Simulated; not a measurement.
Ionisation ladder of fermium, from Fm XXIII to Fm XLIV. Each ion is in the ground configuration listed by NIST, and IE = E(next ion) - E(this ion). Method: scalar-relativistic Kohn-Sham, LDA (Slater exchange, VWN5 correlation), spin-polarised, spherical densities, finite nucleus; open shells are filled with parallel spins first (spin-orbit coupling, left out, can overturn this in heavy ions); Fermi nuclear charge, rms radius 5.89 fm (estimated from 0.836 A^(1/3) + 0.57 fm); computed with a radial shooting solver on a logarithmic mesh with Libxc functionals.

species              configuration  E (hartree)  IE, Delta-SCF (eV)  -e(HOMO) (eV)     HOMO  <r> HOMO (bohr)  IE, NIST (eV)    kind  error (eV)
Fm XXIII            [Xe] 4f14 5d10  -34514.9530              624.47         608.89       5d            0.684            616  theory        +8.5
Fm XXIV              [Xe] 4f14 5d9  -34492.0042              656.77         641.06  5d down            0.678            647  theory        +9.8
Fm XXV               [Xe] 4f14 5d8  -34467.8682              689.38         673.54  5d down            0.672            680  theory        +9.4
Fm XXVI              [Xe] 4f14 5d7  -34442.5339              722.26         706.31  5d down            0.666            716  theory        +6.3
Fm XXVII             [Xe] 4f14 5d6  -34415.9914              755.34         739.32  5d down            0.661            749  theory        +6.3
Fm XXVIII            [Xe] 4f14 5d5  -34388.2331              796.83         780.31    5d up            0.655            782  theory       +14.8
Fm XXIX              [Xe] 4f14 5d4  -34358.9503              831.22         814.58    5d up            0.650            837  theory        -5.8
Fm XXX               [Xe] 4f14 5d3  -34328.4035              865.89         849.13    5d up            0.645            871  theory        -5.1
Fm XXXI              [Xe] 4f14 5d2  -34296.5827              900.79         883.94    5d up            0.640            909  theory        -8.2
Fm XXXII             [Xe] 4f14 5d1  -34263.4791              935.88         918.97    5d up            0.635            944  theory        -8.1
Fm XXXIII                [Xe] 4f14  -34229.0860              1141.0         1123.1       5p            0.586           1110  theory       +31.0
Fm XXXIV    [Kr] 4d10 4f14 5s2 5p5  -34187.1537              1178.9         1161.0  5p down            0.583           1150  theory       +28.9
Fm XXXV     [Kr] 4d10 4f14 5s2 5p4  -34143.8282              1216.7         1198.9  5p down            0.579           1190  theory       +26.7
Fm XXXVI    [Kr] 4d10 4f14 5s2 5p3  -34099.1169              1262.8         1244.5    5p up            0.576           1230  theory       +32.8
Fm XXXVII   [Kr] 4d10 4f14 5s2 5p2  -34052.7088              1301.7         1283.4    5p up            0.573           1370  theory       -68.3
Fm XXXVIII  [Kr] 4d10 4f14 5s2 5p1  -34004.8727              1340.3         1322.2    5p up            0.569           1420  theory       -79.7
Fm XXXIX        [Kr] 4d10 4f14 5s2  -33955.6183              1565.3         1545.6       5s            0.520           1550  theory       +15.3
Fm XL           [Kr] 4d10 4f14 5s1  -33898.0940              1610.9         1591.1    5s up            0.518           1600  theory       +10.9
Fm XLI              [Kr] 4d10 4f14  -33838.8945              1917.8         1881.8       4f            0.291           1770  theory      +147.8
Fm XLII             [Kr] 4d10 4f13  -33768.4163              1992.1         1955.6  4f down            0.288           1850  theory      +142.1
Fm XLIII            [Kr] 4d10 4f12  -33695.2064              2067.4         2030.5  4f down            0.286           1940  theory      +127.4
Fm XLIV             [Kr] 4d10 4f11  -33619.2294              2143.7         2106.3  4f down            0.283           2030  theory      +113.7

Reference values: NIST Atomic Spectra Database (exp. = measured, semi-emp. = semi-empirical, theory = theoretical value adopted there). The ionisation energy per charge of the ion left behind rises most, in proportion, at Fm XXXIII ([Xe] 4f14), from 29.246 to 34.577 eV. Open shells are spherical and high-spin; term and fine-structure splittings are not resolved. Spin-orbit splitting is averaged out at the scalar-relativistic level.

Time and hardware: 23 timed runs behind this took 0.19 to 0.26 s of wall time each (median 0.23 s), on one thread (processor not recorded).
